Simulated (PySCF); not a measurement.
Compound: C4H6Cl3 (doublet state).
Numbering: `[CH2:1][CH2:2][CH2:3][C:4]([Cl:5])([Cl:6])[Cl:7]` (hydrogens: H8, H9 on C1; H10, H11 on C2; H12, H13 on C3)

Cartesian coordinates in Å at the GFN2-xTB level; atoms count from 1:
```
atom  x, y, z in Å
C1     1.530    0.595    0.713
C2     0.922   -0.607    0.119
C3    -0.262   -0.289   -0.817
C4    -1.487    0.192   -0.064
Cl5   -2.789    0.592   -1.222
Cl6   -1.138    1.645    0.890
Cl7   -2.103   -1.065    1.032
H8     1.834    1.408    0.083
H9     1.744    0.651    1.760
H10    1.660   -1.132   -0.506
H11    0.598   -1.301    0.895
H12    0.031    0.491   -1.522
H13   -0.546   -1.181   -1.378
```

The hyperfine couplings belong to this conformer and change with its torsions.

Computed, not measured: PySCF 2.14.0, UKS B3LYP, pcH-1 on C Cl H, non-relativistic, mean-field spin-orbit, GIAO. The structure is a single GFN2-xTB conformer in the gas phase; no vibrational or solvent corrections. The geometry wasn't refined by DFT: couplings that depend on bond lengths, twists or pyramidal angles can differ widely from those at the functional's own minimum. Stability of the SCF solution: not tested.

Largest spin populations (Mulliken): C1 (+1.06) and C2 (-0.08). C1 is the only atom above +0.15. The angles at C1 add up to 359.8°, so it is planar; its axial dipolar tensor and the negative couplings of its protons fit spin in a p orbital normal to that plane.

(1) McConnell's relation a(H) = Q·ρ ties the coupling of a proton on a planar π carbon to the spin population of that carbon. What Q do the computed values give?

(2) How do the β-proton couplings of this frozen conformer go with θ, the angle between the C–H bond and the normal to the plane of the spin centre's three neighbours, both seen down the bond from centre to carbon?

Results:

(1) 
```tsv
H	C	ρ(C)	a(H) (G)	a/ρ (G)
H8	C1	+1.060	-22.40	-21.1
H9	C1	+1.060	-23.29	-22.0
```

These protons share one ρ (within 0.01), so their mean ratio, Q = -21.5 G, is no test of linearity. In every row coupling and population have opposite signs.

(2) 
```
β H  on  centre  θ (°)  cos²θ   a (G)
H10  C2      C1     22   0.86  +47.96
H11  C2      C1     83   0.01   +2.54
```

Couplings in gauss use g_iso = 2.0022.

Hardware: Arm Neoverse V1, one thread, shared host with 32 logical CPUs at a one-minute load of 9.4. Cost: 81 s wall (grids of density and orbitals included), 1.0 GiB resident at most.
